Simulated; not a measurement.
Program: an electronic-structure code. Geometries: PBE0-D4/def2-TZVP. ΔE: electronic, gas phase. CCSD(T)/CBS is the MP2 limit (def2-TZVPP, def2-QZVPP) plus CCSD(T) − MP2 in def2-TZVPP, frozen cores. DFT in def2-TZVPP. Scalar relativity is left out up to krypton. Each species was taken in one conformer, which may not be the lowest.

Reaction (redistribution): `[SiH3]NC=S` + `C[CH](C)[Zn][F]` → `C[SiH2]NC=S` + `C[CH2][Zn][F]`

`[SiH3]NC=S`:

Z-matrix (Å, degrees):
```
Si
N 1 1.753
H 1 1.480 2 105.9
H 1 1.483 2 109.9 3 120.0
H 1 1.483 2 109.9 3 -120.1
C 2 1.348 1 126.4 3 0.0
H 2 1.014 1 120.9 3 -180.0
S 6 1.628 2 126.1 1 180.0
H 6 1.093 2 113.0 1 -0.0
```

`C[CH](C)[Zn][F]`:

```xyz
12

C    -0.565   -1.255   -0.220
C     0.413   -0.102   -0.015
C     0.002    1.122   -0.826
Zn    0.663    0.317    1.864
F     0.892    0.696    3.566
H    -0.255   -2.165    0.299
H    -1.570   -1.003    0.128
H    -0.649   -1.499   -1.287
H     1.402   -0.426   -0.360
H     0.723    1.939   -0.748
H    -0.971    1.511   -0.513
H    -0.086    0.865   -1.889
```

`C[SiH2]NC=S`:

Z-matrix (Å, degrees):
```
C
Si 1 1.857
H 1 1.090 2 111.0
H 1 1.094 2 109.4 3 -120.1
H 1 1.092 2 110.7 3 121.0
N 2 1.776 1 113.5 3 -68.5
H 2 1.490 1 110.0 3 179.2
H 2 1.481 1 113.3 3 56.7
C 6 1.339 2 123.2 1 69.5
H 6 1.010 2 120.3 1 -113.6
S 9 1.634 6 124.5 2 -2.0
H 9 1.093 6 114.6 2 177.6
```

`C[CH2][Zn][F]`:

Cartesian coordinates in Å:
```
C -0.764 0.061 0.862
C 0.602 0.117 0.183
Zn 0.595 -0.246 -1.711
F 0.593 -0.575 -3.436
H -1.229 -0.924 0.768
H -0.681 0.276 1.932
H -1.462 0.788 0.441
H 1.058 1.102 0.319
H 1.289 -0.600 0.644
```

```tsv
level	ΔE (kJ/mol)
ωB97M-V	-68.7
HF/def2-TZVPP	-58.4
HF/def2-QZVPP	-58.5
SCS-MP2/def2-QZVPP	-62.1
```

(1) What does CCSD(T)/CBS give? (Estimate.)

Largest T1 diagnostic among the species: 0.017.

Answers

(1) The calculation gave: -65.3 kJ/mol. The listed levels differ from it by -3.4, 6.9, 6.8, 3.2 kJ/mol.

The D4 term adds −3.6 kJ/mol with B3LYP and −2.0 kJ/mol with PBE0; it sums over pairs of atoms, weighted by their polarisabilities, and B3LYP, whose exchange is more repulsive, gets the larger term. In def2-TZVPP, CCSD(T) changes the Hartree–Fock value by −4.3 kJ/mol (the triples alone add −0.6 kJ/mol) and MP2 by −6.1 kJ/mol.

B3LYP here is the variant with VWN-RPA as its local correlation; programs differ in this.

Wall times of runs on species here (9 to 12 atoms): PBE0-D4/def2-TZVPP single point (4 runs), 2.8 to 6 s each on 2 to 8 threads; B97M-V/def2-TZVPP single point (3 runs), 8.5 to 11 s each on 2 to 8 threads; wB97M-V/def2-TZVPP single point (4 runs), 10 to 15 s each on 2 to 8 threads; PBE0-D4/def2-TZVP relaxation (4 runs), 16 s to 2.1 min each on 2 to 8 threads; CCSD(T)/def2-TZVPP single point (2 runs), 91 s to 3.2 min each on 2 to 4 threads; PBE0-D4/def2-TZVP vibrational analysis (3 runs), 99 s to 2.6 min each on 2 to 8 threads. They ran on Arm Neoverse V1 or Arm Neoverse V2. The hosts were shared, so the times are rough. The program was a development build.
